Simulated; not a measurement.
Am I, 95 electrons, occupied as [Rn] 5f6 7s2 7p1 (not the ground configuration).

Method: scalar-relativistic Kohn-Sham, BLYP, spin-polarised, spherical densities, point nucleus; open shells are filled with parallel spins first (spin-orbit coupling, left out, can overturn this in heavy ions); computed with a radial shooting solver on a logarithmic mesh with Libxc functionals.

Energy parts (eV):
| part | energy |
|---|---|
| total | -827002.56 |
| kinetic | 988456.92 |
| electron-nucleus | -2107544.98 |
| Hartree | 305735.51 |
| exchange-correlation | -13650.01 |

Orbitals (lengths in bohr, moments of r in powers of bohr):
1s up: occ. 1; eigenvalue (eV) -125677.9; <r> 0.01298; <1/r> 130.7; <r^4> 1.639e-07; <r^2> 0.0002380
1s down: occ. 1; eigenvalue (eV) -125677.9; <r> 0.01298; <1/r> 130.7; <r^4> 1.639e-07; <r^2> 0.0002380
2s up: occ. 1; eigenvalue (eV) -23794.67; <r> 0.05451; <1/r> 30.79; <r^4> 0.00002210; <r^2> 0.003543
2s down: occ. 1; eigenvalue (eV) -23794.65; <r> 0.05451; <1/r> 30.79; <r^4> 0.00002210; <r^2> 0.003543
2p up: occ. 3; eigenvalue (eV) -19516.85; <r> 0.05131; <1/r> 25.17; <r^4> 0.00002089; <r^2> 0.003231
2p down: occ. 3; eigenvalue (eV) -19516.83; <r> 0.05131; <1/r> 25.17; <r^4> 0.00002088; <r^2> 0.003231
3s up: occ. 1; eigenvalue (eV) -6073.817; <r> 0.1408; <1/r> 11.31; <r^4> 0.0007786; <r^2> 0.02271
3s down: occ. 1; eigenvalue (eV) -6073.152; <r> 0.1408; <1/r> 11.31; <r^4> 0.0007785; <r^2> 0.02271
3p up: occ. 3; eigenvalue (eV) -4896.625; <r> 0.1459; <1/r> 9.738; <r^4> 0.0009551; <r^2> 0.02471
3p down: occ. 3; eigenvalue (eV) -4895.926; <r> 0.1459; <1/r> 9.738; <r^4> 0.0009550; <r^2> 0.02471
3d up: occ. 5; eigenvalue (eV) -3931.021; <r> 0.1329; <1/r> 9.000; <r^4> 0.0007406; <r^2> 0.02063
3d down: occ. 5; eigenvalue (eV) -3930.474; <r> 0.1329; <1/r> 9.000; <r^4> 0.0007404; <r^2> 0.02063
4s up: occ. 1; eigenvalue (eV) -1580.533; <r> 0.3038; <1/r> 4.943; <r^4> 0.01548; <r^2> 0.1041
4s down: occ. 1; eigenvalue (eV) -1580.093; <r> 0.3038; <1/r> 4.942; <r^4> 0.01548; <r^2> 0.1041
4p up: occ. 3; eigenvalue (eV) -1196.828; <r> 0.3289; <1/r> 4.305; <r^4> 0.02191; <r^2> 0.1227
4p down: occ. 3; eigenvalue (eV) -1196.462; <r> 0.3289; <1/r> 4.304; <r^4> 0.02190; <r^2> 0.1227
4d up: occ. 5; eigenvalue (eV) -829.9762; <r> 0.3406; <1/r> 3.888; <r^4> 0.02727; <r^2> 0.1334
4d down: occ. 5; eigenvalue (eV) -829.5718; <r> 0.3406; <1/r> 3.888; <r^4> 0.02723; <r^2> 0.1333
4f up: occ. 7; eigenvalue (eV) -447.5493; <r> 0.3339; <1/r> 3.548; <r^4> 0.02981; <r^2> 0.1301
4f down: occ. 7; eigenvalue (eV) -446.9062; <r> 0.3338; <1/r> 3.548; <r^4> 0.02970; <r^2> 0.1300
5s up: occ. 1; eigenvalue (eV) -360.8173; <r> 0.6261; <1/r> 2.251; <r^4> 0.2682; <r^2> 0.4380
5s down: occ. 1; eigenvalue (eV) -358.6759; <r> 0.6246; <1/r> 2.258; <r^4> 0.2657; <r^2> 0.4360
5p up: occ. 3; eigenvalue (eV) -240.5416; <r> 0.7070; <1/r> 1.930; <r^4> 0.4478; <r^2> 0.5608
5p down: occ. 3; eigenvalue (eV) -237.7485; <r> 0.7050; <1/r> 1.937; <r^4> 0.4431; <r^2> 0.5577
5d up: occ. 5; eigenvalue (eV) -119.0354; <r> 0.8237; <1/r> 1.610; <r^4> 0.8920; <r^2> 0.7700
5d down: occ. 5; eigenvalue (eV) -115.6680; <r> 0.8214; <1/r> 1.617; <r^4> 0.8863; <r^2> 0.7663
5f up: occ. 6; eigenvalue (eV) -9.4828; <r> 1.256; <1/r> 1.060; <r^4> 8.104; <r^2> 1.930
5f down: occ. 0; eigenvalue (eV) -6.2003; <r> 1.307; <1/r> 1.035; <r^4> 11.05; <r^2> 2.138
6s up: occ. 1; eigenvalue (eV) -57.6241; <r> 1.366; <1/r> 0.9687; <r^4> 6.215; <r^2> 2.084
6s down: occ. 1; eigenvalue (eV) -54.4410; <r> 1.379; <1/r> 0.9580; <r^4> 6.510; <r^2> 2.126
6p up: occ. 3; eigenvalue (eV) -28.4824; <r> 1.692; <1/r> 0.7648; <r^4> 15.55; <r^2> 3.223
6p down: occ. 3; eigenvalue (eV) -26.1604; <r> 1.726; <1/r> 0.7478; <r^4> 17.02; <r^2> 3.355
7s up: occ. 1; eigenvalue (eV) -5.8609; <r> 3.662; <1/r> 0.3425; <r^4> 351.3; <r^2> 15.13
7s down: occ. 1; eigenvalue (eV) -5.2756; <r> 3.735; <1/r> 0.3361; <r^4> 385.4; <r^2> 15.77
7p up: occ. 1; eigenvalue (eV) -1.9253; <r> 5.390; <1/r> 0.2301; <r^4> 1806; <r^2> 33.21
7p down: occ. 0; eigenvalue (eV) -1.5186; <r> 5.694; <1/r> 0.2194; <r^4> 2353; <r^2> 37.36

The highest occupied level is 7p up at -1.925 eV. The configuration is held as typed, so some empty levels lie below it. Summed over all electrons, <r^2> = 116.1 bohr^2, which gives a Langevin (diamagnetic) susceptibility term of -91.9 x 10^-6 cm^3/mol.

The run behind this took 0.37 s of wall time on one thread (processor not recorded).
